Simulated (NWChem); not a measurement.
System: C₄H₅FO; SMILES C[C@@]1(F)C=CO1

```xyz
11

C      1.1500     1.2468    -0.0048
C     -0.0418     0.3359    -0.0668
F     -1.1765     1.0644     0.0144
C     -0.0663    -0.8145    -1.0511
C      0.0012    -1.6015     0.0281
O     -0.0139    -0.6442     1.0128
H      1.1410     1.9297    -0.8662
H      1.1012     1.8406     0.9194
H      2.0791     0.6632    -0.0155
H     -0.0840    -0.9178    -2.1316
H      0.0892    -2.6602     0.2824
```
Atoms are numbered in this order, from 1.

All runs: NWChem. Pople sets run with spherical d functions. Structure relaxed at the PBE0/def2-SVP level. Atomic charges in e: unrestrained fits to the electrostatic potential beside Mulliken populations; buried atoms are poorly determined by the fit.

For level B3LYP/def2-SVP:

* **Mulliken C1**: 0.09
* **ESP C2**: 0.95
* **Mulliken C2**: 0.23
* **Mulliken F3**: -0.20
* **Mulliken C4**: -0.11

Task: How do the values read with level Hartree-Fock/6-31G* instead?

Result: 
| Item | Value |
|---|---|
| Mulliken C1 | -0.54 |
| ESP C2 | 1.07 |
| Mulliken C2 | 0.85 |
| Mulliken F3 | -0.44 |
| Mulliken C4 | -0.45 |
